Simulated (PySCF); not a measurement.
Intended: H2Cl2Si, singlet, geometry from GFN2-xTB, CASSCF(4,5)/6-31G (PySCF).

Input for PySCF:
```python
from pyscf import gto, scf, mcscf
import numpy

mol = gto.Mole()
mol.atom = '''
    Si   -0.020917   -0.753952    0.036368
    Cl    1.652347    0.358506    0.016596
    Cl   -1.630025    0.446095   -0.055407
    H    -0.068236   -1.502499    1.282925
    H    -0.018401   -1.620385   -1.132286
'''
mol.basis = '6-31g'
mol.charge = 0
mol.spin = 0
mol.verbose = 4
mol.build()

mf = scf.RHF(mol)
mf.kernel()
mc = mcscf.CASSCF(mf, 5, 4)
mc.fix_spin_(ss=0.0)
mc.max_cycle_macro = 1
mc.kernel()
occ = numpy.linalg.eigvalsh(mc.fcisolver.make_rdm1(mc.ci, mc.ncas, mc.nelecas))[::-1]
ss = mc.fcisolver.spin_square(mc.ci, mc.ncas, mc.nelecas)[0]
print('natural occupations', occ.round(4), ' <S^2>', round(ss, 4))
```

It wrote (shortened):

```
CAS (2e+2e, 5o), ncore = 23, nvir = 15
max_cycle_macro = 1
max_cycle_micro = 4
conv_tol = 1e-07
conv_tol_grad = None
orbital rotation max_stepsize = 0.02
orbital rotation threshold for CI restart = 0.01
augmented hessian ah_max_cycle = 30
augmented hessian ah_conv_tol = 1e-12
augmented hessian ah_linear dependence = 1e-14
augmented hessian ah_level shift = 1e-08
augmented hessian ah_start_tol = 2.5
augmented hessian ah_start_cycle = 3
augmented hessian ah_grad_trust_region = 3
kf_trust_region = 3
kf_interval = 4
ci_response_space = 4
ci_grad_trust_region = 3
with_dep4 0
natorb = False
canonicalization = True
sorting_mo_energy = False
ao2mo_level = 2
internal_rotation = False
******** <class 'pyscf.fci.addons.SpinPenaltyFCISolver'> ********
max. cycles = 50
conv_tol = 1e-08
davidson only = True
linear dependence = 1e-12
level shift = 0.001
max iter space = 12
nroots = 1
pspace_size = 400
spin = None
CASCI E = -1209.01596882615  S^2 = 0.0000000
Set conv_tol_grad to 0.000316228
macro iter   1 ( 21 JK    4 micro), CASSCF E = -1209.01822582612  dE = -2.25699997e-03  S^2 = 0.0000000
               |grad[o]|=0.00321  |grad[c]|=0.00905  |ddm|=0.00758  |maxRot[o]|=0.315
1-step CASSCF not converged,   1 macro ( 21 JK   4 micro) steps
CASSCF canonicalization
Density matrix diagonal elements [1.99840129e+00 1.99461897e+00 1.73275793e-04 1.66598248e-03
 5.14048852e-03]
CASSCF energy = -1209.01822582612
CASCI E = -1209.01822582612  E(CI) = -3.49624111401999  S^2 = 0.0000000
natural occupations [1.9984e+00 1.9946e+00 5.1000e-03 1.7000e-03 2.0000e-04]  <S^2> 0.0
```

Q: What went wrong, and how is it mended?

A: max_cycle_macro is too small. The run doesn't converge: `1-step CASSCF not converged,   1 macro ( 21 JK   4 micro) steps`. Mend: leave the default.
```diff
 mc.fix_spin_(ss=0.0)
-mc.max_cycle_macro = 1
 mc.kernel()
```
The mended run converges to -1209.04168 Eh.
